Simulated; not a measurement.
Reactions of Cl$_{3}$GeH$_{4}$NSi (`[Cl][GeH2][NH][SiH](Cl)Cl`).

Isolated molecules relaxed with PBE0-D4/def2-TZVP; ΔE leaves out vibrations. CCSD(T)/CBS adds triple-zeta CCSD(T) − MP2 to the extrapolated MP2 energy (def2 sets, frozen cores). This one scheme is used for every species. DFT in def2-TZVPP. For Ge outer-core shells are correlated without core-valence functions, which leaves a few kJ/mol of doubt a bond. Scalar relativity is left out up to krypton. Each species was taken in one conformer, which may not be the lowest.

| reaction | CCSD(T)/CBS(def2) (kJ/mol) |
| --- | --- |
| `[Cl][GeH2][NH][SiH](Cl)Cl` + `[SiH3]Cl` → `Cl[SiH2][GeH2][Cl]` + `N[SiH](Cl)Cl` | ? |
| `[Cl][GeH2][NH][SiH](Cl)Cl` + `C=C[SiH2]S` → `[SH][GeH2][Cl]` + `C=C[SiH2]N[SiH](Cl)Cl` | -25 |
| `[Cl][GeH2][NH][SiH](Cl)Cl` + H₂S → `[SH][GeH2][Cl]` + `N[SiH](Cl)Cl` | -23 |
| `[Cl][GeH2][NH][SiH](Cl)Cl` + `N[Si](F)(F)Cl` → `F[Si](F)(Cl)[NH][GeH2][Cl]` + `N[SiH](Cl)Cl` | 1 |
| `[Cl][GeH2][NH][SiH](Cl)Cl` + `F[SiH3]` → `[F][GeH2][Cl]` + `[SiH3]N[SiH](Cl)Cl` | 40 |
| `[Cl][GeH2][NH][SiH](Cl)Cl` + HCl → `[Cl][GeH2][Cl]` + `N[SiH](Cl)Cl` | ? |
| `[Cl][GeH2][NH][SiH](Cl)Cl` + `C[Si](F)(F)Cl` → `F[Si](F)(Cl)[SiH](Cl)Cl` + `C[NH][GeH2][Cl]` | 191 |

(1) Fill in the missing values. (Estimate.)

Largest T1 diagnostic: 0.011, for `C=C[SiH2]S`.

## Answers

(1) The program gave: `[Cl][GeH2][NH][SiH](Cl)Cl` + `[SiH3]Cl` → `Cl[SiH2][GeH2][Cl]` + `N[SiH](Cl)Cl`: +12.9 kJ/mol; `[Cl][GeH2][NH][SiH](Cl)Cl` + HCl → `[Cl][GeH2][Cl]` + `N[SiH](Cl)Cl`: -45.1 kJ/mol.

Wall times of runs on species here (2 to 14 atoms): PBE0-D4/def2-TZVPP single point (18 runs), 0.2 to 8.5 s each on 2 to 4 threads, plus one NVIDIA H100 GPU for 4 of the runs; PBE0-D4/def2-TZVP vibrational analysis (13 runs), 1.5 s to 3.6 min each on 2 to 4 threads. They ran on various AMD EPYC, Arm Neoverse and Intel Xeon processors (where recorded). Some hosts and some GPUs were shared, so the times are rough. The program was a development build.
